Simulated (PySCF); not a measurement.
A PySCF script (with the pyscf-properties extension) for the NMR shieldings of `InChI=1S/C4H14OSi3/c1-4(7-2-5)8-3-6/h2,4H,3,7-8H2,1,6H3/t4-/m1/s1`, on a GFN2-xTB geometry:

```python
import basis_set_exchange as bse
import numpy as np
from pyscf import gto, dft
from pyscf.prop import nmr

atoms = """
C    -0.732342   -1.386166    1.601504
C    -1.134657   -0.124842    0.834350
Si   -1.716430   -0.556568   -0.914248
C    -1.881649    1.097746   -1.865413
O    -1.263680    2.089346   -1.566981
Si    0.238051    1.222673    0.923684
C     1.588624    1.009312   -0.394196
Si    2.592930   -0.598225   -0.369515
H    -0.475683   -1.143948    2.631010
H     0.131484   -1.860437    1.141751
H    -1.545505   -2.111217    1.619174
H    -1.992690    0.311380    1.359056
H    -3.034406   -1.206665   -0.963122
H    -0.765703   -1.365980   -1.684149
H    -2.560775    1.137438   -2.743626
H     0.864870    1.056270    2.251065
H    -0.356631    2.560074    0.907455
H     1.147900    1.138650   -1.381655
H     2.280124    1.842462   -0.268236
H     3.746339   -0.477346   -1.268812
H     1.777488   -1.728991   -0.831614
H     3.081929   -0.885582    0.981668
"""
names = dict.fromkeys(["C", "Si", "O", "H"], "pcSseg-1")
basis = {el: gto.basis.parse(bse.get_basis(n, elements=[el], fmt="nwchem")) for el, n in names.items()}
mol = gto.M(atom=atoms, basis=basis, charge=0, verbose=0)
mf = dft.RKS(mol, xc="PBE0")
mf.grids.level = 2
mf.grids.alignment = dft.numint.BLKSIZE   # the property module wants whole blocks of grid points
mf.conv_tol = 1e-9
mf.kernel()

calc = nmr.RKS(mf)   # GIAO
C = mf.mo_coeff
Co = C[:, mf.mo_occ > 0]
resp = mf.gen_response(singlet=True, hermi=2)
def vind(x):   # induced exchange potential for any number of trial vectors
    d = np.einsum("pi,xij,qj->xpq", C, 2 * x.reshape(-1, C.shape[1], Co.shape[1]), Co, optimize=True)
    return np.einsum("xpq,pi,qj->xij", resp(d - d.transpose(0, 2, 1)), C, Co, optimize=True).ravel()
mo1, _ = nmr.rhf.solve_mo1(calc, with_cphf=vind)
sigma = calc.kernel(mo1)
for i, s in enumerate(sigma):   # ppm
    print("%2d %-2s %9.2f" % (i, mol.atom_pure_symbol(i), np.trace(s) / 3))
```

**Question.** What are the results?

**Answer.** 
```
 0 C     171.60
 1 C     187.57
 2 Si    400.55
 3 C     -65.60
 4 O    -597.36
 5 Si    375.40
 6 C     199.60
 7 Si    421.01
 8 H      30.25
 9 H      30.63
10 H      30.40
11 H      31.46
12 H      27.16
13 H      27.38
14 H      19.26
15 H      27.48
16 H      26.61
17 H      31.96
18 H      31.85
19 H      27.60
20 H      27.72
21 H      27.77
```

These numbers come from an equivalent density-fitted implementation of the same equations, which agrees with the script to about 0.01 ppm for H and up to a few tenths of a ppm for heavy atoms, so last digits may differ.

**Question.** Turn these shieldings into chemical shifts. References, each an isolated molecule treated in the same way: ¹³C (σ = 186.93 ppm) and ²⁹Si (σ = 349.16 ppm) and ¹H (σ = 31.72 ppm) against TMS; ¹⁷O (σ = 336.08 ppm) against H2O.

**Answer.** Averaging equivalent atoms: C 3: 252.5; C 0: 15.3; C 1: -0.6; C 6: -12.7; Si 5: -26.2; Si 2: -51.4; Si 7: -71.9; O 4: 933.4; H 14: 12.46; H 16: 5.11; H 12: 4.55; H 13: 4.33; H 15: 4.24; H 19/20/21: 4.02; H 8/9/10: 1.29; H 11: 0.26; H 18: -0.13; H 17: -0.24 ppm. Unscaled 17O shifts of doubly bonded oxygen tend to come out too high, by tens of ppm or more. Experimental scales use liquid or dissolved standards, which lie at an offset from isolated H2O (liquid H2O: subtract about 36 ppm).

Size and cost of the density-fitted run: 227 basis functions, 120 s wall time on 1 thread of an Arm Neoverse N1, shared host; peak memory 1.1 GiB.
